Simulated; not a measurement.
Results of a calculation; reference values are marked as such.
Task: Ionisation of the bohrium ion Bh+, [Rn] 5f14 6d4 7s2, to Bh2+, [Rn] 5f14 6d4 7s1, under several functionals. Scalar-relativistic Kohn-Sham, spin-polarised, spherical densities, finite nucleus; open shells are filled with parallel spins first (spin-orbit coupling, left out, can overturn this in heavy ions); a radial shooting solver on a logarithmic mesh with Libxc functionals. The NIST Atomic Spectra Database gives 17.5 eV (semi-empirical). Rank these functionals by the error of their Delta-SCF ionisation energy: PW91; SOGGA; HCTH/407; LDA (Slater exchange, VWN5 correlation); exchange-only B88; PBE; BP86; LDA (Slater exchange, Perdew-Wang correlation).

Result: From best to worst: BP86 17.471 eV (-0.029); PW91 17.324 eV (-0.176); PBE 17.260 eV (-0.240); LDA (Slater exchange, VWN5 correlation) 17.783 eV (+0.283); LDA (Slater exchange, Perdew-Wang correlation) 17.785 eV (+0.285); HCTH/407 17.957 eV (+0.457); SOGGA 17.039 eV (-0.461); exchange-only B88 15.984 eV (-1.516). Open shells are spherical and high-spin; term and fine-structure splittings are not resolved. Spin-orbit splitting is averaged out at the scalar-relativistic level.

Cost: 16 timed runs behind this took 0.44 to 0.57 s of wall time each (median 0.47 s), on one thread (processor not recorded).
